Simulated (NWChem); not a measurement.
```tsv
	SMILES	formula	geometry optimised at
A	Cl[SiH2]I	SiH2ICl	PBE0/def2-SVP
B	O[SiH](S)S	SiH4S2O	PBE0/def2-SVP
C	[NH2][Mg][OH]	MgNH3O	PBE0/def2-SVP
D	COB(F)[SeH]	CH4BFOSe	PBE0/def2-SVP
```

Rank by dipole moment, lowest first, as NWChem gives it at OLYP/def2-SVP; def2 core potentials past Kr. Flexible species stand in one conformer each, which need not be the lowest.

C (0.40 D), A (1.05 D), D (1.61 D), B (2.77 D)
